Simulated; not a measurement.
CH$_{3}$BFNOS (`OC1(S)NB1F`) from Hartree–Fock to CCSD(T)

Z-matrix (Å, degrees):
```
C
S 1 1.818
N 1 1.446 2 118.9
O 1 1.396 2 108.4 3 130.3
B 1 1.544 2 126.4 3 -64.3
H 2 1.342 1 96.7 3 75.7
H 3 1.007 1 132.8 2 63.3
H 4 0.962 1 107.9 2 57.4
F 5 1.311 1 156.3 2 -77.6
```

Charge 0, multiplicity 1. Geometry: relaxed with PBE0-D4/def2-TZVP. It is one conformer, not always the lowest. Frozen core, restricted reference. CBS rows extrapolate triple and quadruple zeta; past MP2 they add the triple-zeta difference.

| basis | HF (Eh) | MP2 corr. | CCSD corr. | (T) | CCSD(T) total |
| --- | --- | --- | --- | --- | --- |
| def2-SVP | -690.24625 | -0.87620 | -0.91041 | -0.02653 | -691.18319 |
| def2-TZVPP | -690.73837 | -1.11906 | -1.14370 | -0.04797 | -691.93004 |
| def2-QZVPP | -690.76305 | -1.21023 | – | – | – |
| CBS(def2) | -690.76645 | -1.27777 | -1.30241 | as TZ | -692.11683 |

Wall-clock times of runs on this molecule (9 atoms): PBE0-D4/def2-SVP single point, 1.4 s; PBE0-D4/def2-TZVP vibrational analysis, 3 min. They ran on 4 threads of virtual AMD Turin. The hosts were shared, so the times are rough. The program was a development build.
